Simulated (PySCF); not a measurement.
## Polonium: a sound run and one with changed settings

Sound run: Po⁺ [Xe] 4f14 5d10 6s2 6p3, Po²⁺ [Xe] 4f14 5d10 6s2 6p2. All numbers are calculated (PySCF 2.14, a scalar-relativistic core potential, in aug-cc-pVDZ-PP with ECP60MDF (5s4p3d, 32 functions)). In the sound run the correlated levels freeze 5s2 5p6 5d10 outside the core potential. The sound run starts from symmetry-adapted Hartree-Fock orbitals and uses a fine grid where one is needed.

A second run was set up differently.

```
species  method  sound run (hartree)  changed run (hartree)  converged
    Po⁺     MP2           -236.49210             -236.52625        yes
   Po²⁺     MP2           -235.84092             -235.87272        yes
```

Ionisation energy of Po⁺:

```json
{"method": "UHF", "sound run (eV)": "17.470", "changed run (eV)": "17.470"}
{"method": "MP2", "sound run (eV)": "17.719", "changed run (eV)": "17.784"}
{"method": "SCS-MP2", "sound run (eV)": "17.631", "changed run (eV)": "17.666"}
```

(1) What was changed?
A. a valence shell is frozen
B. level shift left on
C. minimal basis
D. all electrons correlated in a valence basis

Results:

(1) D. A valence basis has no tight correlating functions, so it recovers only part of the core correlation, and not evenly between atom and ion.

Cost: 10 of the runs behind this (PySCF) took 0.01 to 0.32 s of wall time each (median 0.08 s), on one thread of AMD EPYC 9R45. The hosts were shared with other jobs, which can slow a run. Work shared with other runs, such as the integrals, isn't counted.
